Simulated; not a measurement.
The numbers below are computed, except where a source is named.
All-electron atom: neutral terbium in [Kr] 4d10 4f9.5 5s2 5p5.5 6s2 (fractional occupations, a model configuration).

Level of theory: Dirac Kohn-Sham, BLYP, spin-unpolarised, spherical densities, finite nucleus; open shells fill j = l - 1/2 first; Fermi nuclear charge, rms radius 5.06 fm (a radial shooting solver on a logarithmic mesh with Libxc functionals).

Energy parts (hartree):
part                       energy
total                 -11718.4465
kinetic                12814.4721
electron-nucleus      -28848.9118
Hartree                 4574.1352
exchange-correlation    -258.1419

Orbitals (lengths in bohr, moments of r in powers of bohr; r(max) is where P^2 peaks):
orbital	occ.	eigenvalue (hartree)	r(max)	<r>	small-component weight
1s1/2	2	-1903.621	0.01364	0.02151	5.88e-02
2s1/2	2	-315.3504	0.07767	0.09096	1.30e-02
2p1/2	2	-299.7200	0.05858	0.07588	1.31e-02
2p3/2	4	-272.2725	0.06450	0.08283	1.21e-02
3s1/2	2	-69.86516	0.2200	0.2390	4.14e-03
3p1/2	2	-63.06055	0.2073	0.2286	4.08e-03
3p3/2	4	-57.39488	0.2197	0.2418	3.81e-03
3d3/2	4	-45.65742	0.1743	0.2141	3.69e-03
3d5/2	6	-44.42096	0.1778	0.2182	3.61e-03
4s1/2	2	-13.77292	0.5051	0.5417	1.32e-03
4p1/2	2	-11.10745	0.5089	0.5531	1.24e-03
4p3/2	4	-9.84728	0.5356	0.5835	1.14e-03
4d3/2	4	-5.45707	0.5422	0.6188	9.67e-04
4d5/2	6	-5.22993	0.5509	0.6296	9.40e-04
4f5/2	6	-0.07696	0.5550	0.9330	5.21e-04
4f7/2	3.5	-0.04917	0.5605	0.9634	5.06e-04
5s1/2	2	-1.72154	1.185	1.332	2.68e-04
5p1/2	2	-1.01032	1.297	1.510	2.08e-04
5p3/2	3.5	-0.85164	1.381	1.618	1.82e-04
5d3/2	0	-0.04898	2.123	3.357	4.74e-05
5d5/2	0	-0.04223	2.206	3.535	4.30e-05
6s1/2	2	-0.13276	3.460	4.138	2.68e-05
6p1/2	0	-0.04391	4.657	5.825	1.29e-05
6p3/2	0	-0.03637	5.024	6.294	1.11e-05

The highest occupied level is 4f7/2 at -1.338 eV. The electron density at the nucleus is 6.87e+05 e/bohr^3.

The run behind this needed 0.21 s of wall time on one thread (processor not recorded).
